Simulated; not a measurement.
Cl5Nb, triplet, at a GFN2-xTB geometry (such geometries of metal compounds can be far from the true shape) (an excited state: Nb(V) is d0, and the ground state is a closed-shell singlet) (all electrons, no relativity).

Input for the program:
Input:
```yaml
crystal:
  periodic: [false, false, false]
  atoms:
    - {symbol: Nb, position_ang: [-0.01492354, 0.13977076, 0.08300446]}
    - {symbol: Cl, position_ang: [1.75230604, -0.45338092, -1.28112881]}
    - {symbol: Cl, position_ang: [1.01574328, -1.21183585, 1.89369583]}
    - {symbol: Cl, position_ang: [-0.98510748, 0.92490739, -2.06409157]}
    - {symbol: Cl, position_ang: [-1.53293634, -1.60118927, 0.06099884]}
    - {symbol: Cl, position_ang: [-0.21401343, 2.00440447, 1.19033848]}
basis:
  gaussian:
    orbitals: 3-21G.json
hamiltonian:
  xc: b3lyp
magnetization: {spin_polarized: true, initial_magnetization: 2}
```
The basis file holds 3-21G in the JSON format of the Basis Set Exchange, with Cartesian d functions.

### Question
What does this run give for the number of basis functions, total energy?

### Answer

```
Item                              Result
-------------------------  -------------
number of basis functions            104
total energy               -6028.2125 Eh
```
